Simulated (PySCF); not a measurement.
# 29Si chemical shifts

Level of theory: σ from GIAO-PBE0/pcSseg-1, PBE0-D3(BJ)/def2-SVP structure, in PySCF 2.14.0 with density-fitted response routines (in vacuum, one computed conformer, fast rotation and ring inversion assumed for equivalent nuclei, no relativistic terms).

Shieldings were converted by a linear fit to measured shifts: 29Si: δ = 279.39 − 0.832σ (rms 9.7 ppm, 87 shifts, 23.4 ppm with the 5 outliers that the fit left out vs TMS, solution or neat liquid). A few per cent of atoms miss by over 2 rms, more outside the fitted compound classes.

Problem. Give the 29Si shifts of `[SiH3]SC1=CCCCCC1`, `[SiH3]S[C@@H]1C[C@H]2CCC[C@H]21`, `[SiH3]S[C@H]1C[C@H]2C[C@H](C2)C1`, `C#C[SiH2]SCC(C)(C)C`, `[SiH3]S[C@@H]1CC[C@H]2C[C@@H]1C2`, `FC(F)(F)[SiH3]`.

Solution. 
| compound | environment | δ (ppm) |
| --- | --- | --- |
| [SiH3]SC1=CCCCCC1 | silicon bonded to S, 3 H | -54.8 |
| [SiH3]S[C@@H]1C[C@H]2CCC[C@H]21 | silicon bonded to S, 3 H | -58.6 |
| [SiH3]S[C@H]1C[C@H]2C[C@H](C2)C1 | silicon bonded to S, 3 H | -56.1 |
| C#C[SiH2]SCC(C)(C)C | silicon bonded to C, S, 2 H | -56.9 |
| [SiH3]S[C@@H]1CC[C@H]2C[C@@H]1C2 | silicon bonded to S, 3 H | -56.9 |
| FC(F)(F)[SiH3] | silicon bonded to C, 3 H | -69.9 |

Problem. Match the shifts -56.7, -67.0, -76.6 ppm to `[SiH3]S[C@H]1CC=CCCC1`, `[SiH3]S[C@@H]1CC12CCCC2`, `[AlH3-][O+]1CCC[C@H]1C[SiH3]`.

Solution. -56.7: [SiH3]S[C@@H]1CC12CCCC2 (silicon bonded to S, 3 H); -67.0: [SiH3]S[C@H]1CC=CCCC1 (silicon bonded to S, 3 H); -76.6: [AlH3-][O+]1CCC[C@H]1C[SiH3] (silicon bonded to C, 3 H).

Cost: 9 timed runs behind this (PBE0/pcSseg-1 NMR shielding; inputs of 8 to 23 atoms) took 13 s to 2.2 min of wall time each (median 56 s), on one thread of various Arm Neoverse processors (where recorded). Some hosts were shared, so the times are rough.
